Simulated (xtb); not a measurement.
Intended: AlCl₃ (SMILES [Cl][Al]([Cl])[Cl]), singlet, geometry from GFN2-xTB (such geometries of metal compounds can be far from the true shape), atoms displaced at random by about 0.06 Å a coordinate, GFN2-xTB in xtb 6.7.1.

Input for xtb:
```
$ xtb mol.xyz --gfn 2 --chrg 0 --uhf 0 --ohess --iterations 3 --json

# file mol.xyz
4

Al    -0.03467729     0.03831765    -0.02766585
Cl     0.01527980     2.06836185    -0.02002166
Cl     1.76049597    -1.05056318     0.03700545
Cl    -1.83473484    -0.99268272     0.00448664
```

What the program printed (banner, timings and long lists left out):

```
          :  Broyden damping             0.4000000          :
          :  net charge                          0          :
          :  unpaired electrons                  0          :
          ...................................................

 iter      E             dE          RMSdq      gap      omega  full diag
   1    -14.8981415 -0.148981E+02  0.227E+01    5.20       0.0  T
   2    -14.9421263 -0.439848E-01  0.127E+01    4.42       1.0  T
   3    -14.9494488 -0.732253E-02  0.305E+00    4.24       1.0  T

   *** convergence criteria cannot be satisfied within 3 iterations ***

         #    Occupation            Energy/Eh            Energy/eV
      -------------------------------------------------------------
         1        2.0000           -1.0672170             -29.0405
       ...           ...                  ...                  ...
         6        2.0000           -0.4697233             -12.7818
         7        2.0000           -0.4684284             -12.7466
         8        2.0000           -0.4629054             -12.5963
         9        2.0000           -0.4560314             -12.4092
        10        2.0000           -0.4553221             -12.3899
        11        2.0000           -0.4540056             -12.3541
ERROR STOP

Error termination. Backtrace:
        12        2.0000           -0.4443100             -12.0903 (HOMO)
        13                         -0.2886577              -7.8548 (LUMO)
        14                         -0.1733077              -4.7159
        15                         -0.0821811              -2.2363
        16                         -0.0776890              -2.1140
        17                         -0.0622699              -1.6944
       ...                                ...                  ...
        36                          1.1496475              31.2835
      -------------------------------------------------------------
                  HL-Gap            0.1556523 Eh            4.2355 eV
             Fermi-level           -0.3664838 Eh           -9.9725 eV

########################################################################
[ERROR] Program stopped due to fatal error
-3- Single point calculation terminated
-2- xtb_calculator_singlepoint: Electronic structure method terminated
-1- scf: Self consistent charge iterator did not converge
########################################################################

abnormal termination of xtb
```

Problem. Why isn't this the intended calculation, and what should change?

Solution. --iterations 3 is too few SCF cycles. The run doesn't converge: `-1- scf: Self consistent charge iterator did not converge`. Mend: leave the default.
```diff
-$ xtb mol.xyz --gfn 2 --chrg 0 --uhf 0 --ohess --iterations 3 --json
+$ xtb mol.xyz --gfn 2 --chrg 0 --uhf 0 --ohess --json
```
The mended run converges to -14.92592 Eh.
